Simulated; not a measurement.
CH2N (SMILES C#[NH+]), charge +1, singlet, geometry from GFN2-xTB.

Input for the program:
Input:
```yaml
crystal:
  periodic: [false, false, false]
  atoms:
    - {symbol: C, position_ang: [-0.00000000, -0.00000000, -0.60033760]}
    - {symbol: N, position_ang: [0.00000000, 0.00000000, 0.53266898]}
    - {symbol: H, position_ang: [-0.00000000, -0.00000000, -1.67489223]}
    - {symbol: H, position_ang: [0.00000000, 0.00000000, 1.54823496]}
basis:
  gaussian:
    orbitals: 6-311+G_2d_p_.json
hamiltonian:
  xc: r2scan
total_charge: 1
```
The basis file holds 6-311+G(2d,p) in the JSON format of the Basis Set Exchange.

**Question.** What does this run give for the total energy, number of basis functions?

**Answer.** 
```json
{
  "total_energy": "-93.674327 Ha",
  "number_of_basis_functions": "66"
}
```
